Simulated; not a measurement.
A nudged elastic band was laid between two geometries of F4H2OZr (8 atoms, charge 0, multiplicity 1).

Theory: RKS B3LYP-D4/def2-SVP.

```yaml
movable_images: 7
climbing_image: yes
spring: 5.0 eV/Å²
optimiser: quadratic models (default)
start_path: through a guess of the saddle point
force_threshold: 0.05 eV/Å
iteration_limit: 60
end_points: relaxed
```

Image 0:

```xyz
8
Properties=species:S:1:pos:R:3
Zr 0.005 0.066 0.014
F 0.291 0.081 1.923
F 1.815 -0.093 -0.578
F -0.536 1.742 -0.731
F -0.756 -1.482 -0.849
O -2.182 -0.081 0.936
H -2.760 -0.785 0.605
H -2.244 -0.076 1.903
```

Image 8:

```xyz
8
Properties=species:S:1:pos:R:3
Zr -0.356 -0.011 -0.217
F -0.400 0.795 2.007
F 1.371 -0.717 0.184
F -0.363 1.816 -0.768
F -0.833 -0.937 -1.815
O -1.893 -0.629 0.941
H -2.678 -1.183 0.885
H -1.216 0.238 2.006
```

Question: Which bonds break or form, and what moves?

Answer: Bonds broken: O6–H8. Bonds formed: F2–H8.

Question: Give the energies along the band, and the barrier.

Answer: The forces met the threshold. The highest image is number 7 of 0 to 8, 77.2 kJ/mol above the first end and 1.8 kJ/mol above the last; the last end lies 75.4 kJ/mol above the first. The profile has 2 maxima (images 3, 7) with wells between them (image 4): this band takes more than one step, which may be the mechanism or a detour left from its start path. A vibrational analysis at the climbing image gives one clearly imaginary mode, 332i cm⁻¹: a first-order saddle point. The orbitals stay closed-shell, which can raise the energy where a bond breaks towards radicals; this wasn't checked here.

| image | path coordinate (Å) | energy (kJ/mol) | O6–H8 (Å) | F2–H8 (Å) |
| --- | --- | --- | --- | --- |
| 0 | 0.00 | 0.0 | 0.97 | 2.54 |
| 1 | 0.60 | 3.9 | 0.97 | 2.46 |
| 2 | 1.20 | 9.9 | 0.97 | 2.46 |
| 3 | 1.80 | 12.2 | 0.97 | 2.48 |
| 4 | 2.40 | 10.0 | 0.97 | 2.31 |
| 5 | 3.00 | 13.3 | 0.97 | 2.23 |
| 6 | 3.59 | 31.0 | 0.99 | 1.67 |
| 7 | 4.19 | 77.2 | 1.30 | 1.08 |
| 8 | 4.49 | 75.4 | 1.53 | 0.99 |

Question: What is the geometry of the highest image?

Answer: 
```xyz
8
Properties=species:S:1:pos:R:3
Zr -0.306 0.043 -0.176
F -0.431 0.750 1.958
F 1.435 -0.671 0.123
F -0.296 1.837 -0.818
F -0.882 -0.935 -1.709
O -1.898 -0.610 0.985
H -2.682 -1.168 0.973
H -1.307 0.124 1.887
```

Time of the run: 8.1 min on 2 threads of Arm Neoverse V1, on a shared host, peak memory 0.26 GiB.
